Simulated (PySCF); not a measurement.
Level of theory: B3LYP-D3(BJ)/def2-TZVP // PBE0-D4/def2-TZVP run with PySCF. All species are isolated molecules in the gas phase. One relaxed conformer stands for a flexible species; it need not be the lowest. B3LYP has the VWN-RPA correlation part, as in Gaussian. Delta-SCF ions had no search for a lower state. 

Reference species (SMILES): `CCN=C` (C–N–C–C torsion 122°) (neutral, multiplicity 1).

```
Property                                   Value
--------------------------------------  --------
HOMO                                    -7.10 eV
S1 oscillator strength                     0.002
vertical ionisation energy (Delta-SCF)   9.66 eV
HOMO–LUMO gap                            6.55 eV
```

After one change: the HOMO rises by 0.44 eV; the S1 oscillator strength rises by 0.012; the vertical ionisation energy (Delta-SCF) decreases by 0.42 eV; the HOMO–LUMO gap rises by 1.07 eV.

Question: Name the change that produced these shifts. The new species is one of these.
A. `C/C=C\N`
B. `C=CNC` (C–C–N–C torsion 152°)
C. `C/C=C/N`
D. `NC1CC1`

Answer: D, `NC1CC1`
